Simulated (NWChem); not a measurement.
```json
[
 {"": "A", "SMILES": "[NH]=[Ta]([F])([F])[F]", "formula": "TaNHF3", "geometry optimised at": "PBE-D3(BJ)/def2-SVP"},
 {"": "B", "SMILES": "[Ge]([OH])[Cl]", "formula": "GeHOCl, singlet", "geometry optimised at": "PBE0/def2-SVP"},
 {"": "C", "SMILES": "[Cl][In]([Cl])[I]", "formula": "InICl2", "geometry optimised at": "PBE0/def2-SVP"},
 {"": "D", "SMILES": "C1O[Si@H](C=1)Cl", "formula": "C2H3ClOSi", "geometry optimised at": "B3LYP/6-31G* (spherical d)"}
]
```

**Question.** Rank by dipole moment, lowest first, as NWChem gives it at LDA (Slater exchange, PW92)/def2-SVP; def2 core potentials past Kr. Flexible species stand in one conformer each, which need not be the lowest.

**Answer.** A (0.81 D), C (1.10 D), D (1.61 D), B (2.95 D)
